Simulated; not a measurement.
Values are calculated unless marked as measured or tabulated.
Q: Neutral livermorium, 116 electrons, occupied as [Rn] 5f14 6d10 7s2 7p4 (a chosen configuration; the ground configuration is not known). Level of theory: Dirac Kohn-Sham, LDA (Slater exchange, Perdew-Wang correlation), spin-unpolarised, spherical densities, finite nucleus; open shells fill j = l - 1/2 first; Fermi nuclear charge, rms radius 6.12 fm (estimated from 0.836 A^(1/3) + 0.57 fm) (a radial shooting solver on a logarithmic mesh with Libxc functionals).

Spin-orbit splittings of the eigenvalues, e(l+1/2) - e(l-1/2), with zeta = 2 splitting/(2l+1) and mean radii in bohr:

shell  occ.  splitting (eV)  zeta (eV)  <r> j=l-1/2  <r> j=l+1/2
2p        6           13300       8869      0.02865      0.04281
3p        6            3237       2158      0.09195       0.1172
3d       10           526.4      210.5      0.09965       0.1063
4p        6           933.5      622.3       0.2097       0.2554
4d       10           144.4      57.76       0.2463       0.2581
4f       14           43.00      12.29       0.2369       0.2423
5p        6           275.5      183.7       0.4268       0.5147
5d       10           37.90      15.16       0.5397       0.5648
5f       14           8.546      2.442       0.6348       0.6497
6p        6               ?          ?       0.8899        1.108
6d       10           5.587      2.235        1.363        1.459
7p        4           6.153      4.102        2.370        3.430

Estimate the 6p splitting.

A: 62.98 eV (zeta = 41.99 eV).

Run time: the calculation behind this took 2.9 s of wall time on one thread (processor not recorded).
